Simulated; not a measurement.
Results of a calculation; reference values are marked as such.
Question: Spin polarisation of the 4f9 shell in the terbium ion Tb+. Start: [Xe] 4f(up 4.5, down 4.5) 6s(up 0.5, down 0.5); electrons of 4f are moved from spin down to spin up, other shells keep equal spins. Code: a radial shooting solver on a logarithmic mesh with Libxc functionals. Model: non-relativistic Kohn-Sham, PBE, spin-polarised, spherical densities, point nucleus. Estimate the energy gained and the exchange splitting at a moment of 5 Bohr magnetons.

Answer: At moment 5 the spin-polarisation energy is -4.728 eV and the 4f exchange splitting 3.777 eV, that is 0.755 eV per Bohr magneton; E = -I m^2/4 would give I = 0.757 eV.

Run times: of two timed runs behind this, the shorter took 0.27 s of wall time and the longer 0.28 s, on one thread (processor not recorded).
